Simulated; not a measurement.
Task: The mean radii <r> (bohr) of the occupied orbitals of an atom or ion are listed with their occupations. All-electron calculation, scalar-relativistic Kohn-Sham, PW91, spin-polarised, spherical densities, finite nucleus; Fermi nuclear charge, rms radius of each element as measured or else 0.836 A^(1/3) + 0.57 fm. Program: a radial shooting solver on a logarithmic mesh with Libxc functionals.

| orbital | occ. | <r> |
|---|---|---|
| 1s down | 1 | 0.01161 |
| 1s up | 1 | 0.01161 |
| 2s up | 1 | 0.04870 |
| 2s down | 1 | 0.04870 |
| 2p up | 3 | 0.04691 |
| 2p down | 3 | 0.04691 |
| 3s up | 1 | 0.1261 |
| 3s down | 1 | 0.1261 |
| 3p up | 3 | 0.1329 |
| 3p down | 3 | 0.1329 |
| 3d up | 5 | 0.1216 |
| 3d down | 5 | 0.1216 |
| 4s up | 1 | 0.2703 |
| 4s down | 1 | 0.2703 |
| 4p up | 3 | 0.2959 |
| 4p down | 3 | 0.2959 |
| 4d up | 5 | 0.3056 |
| 4d down | 5 | 0.3056 |
| 4f up | 7 | 0.2945 |
| 4f down | 7 | 0.2945 |
| 5s up | 1 | 0.5456 |
| 5s down | 1 | 0.5457 |
| 5p up | 3 | 0.6212 |
| 5p down | 3 | 0.6212 |
| 5d up | 5 | 0.7153 |
| 5d down | 5 | 0.7152 |
| 6p up | 3 | 1.508 |
| 6p down | 3 | 1.496 |
| 5f up | 7 | 1.009 |
| 5f down | 7 | 0.9995 |
| 6d up | 2 | 2.351 |

Name the element and its charge. Open shells, if any, are filled with parallel spins first.

Result: Z = 102, nobelium, charge +2: No2+ in [Xe] 4f14 5d10 5f14 6p6 6d2. The 1s radius gives Z: for a bare nucleus <r> = (2 gamma + 1)/(2Z) with gamma = sqrt(1 - (Z/c)^2), 0.01145 bohr for Z = 102, and screening makes it slightly larger (0.01161 here). The occupations add up to 100, and the charge is Z minus that.

Run time: the calculation behind this took 0.31 s of wall time on one thread (processor not recorded).
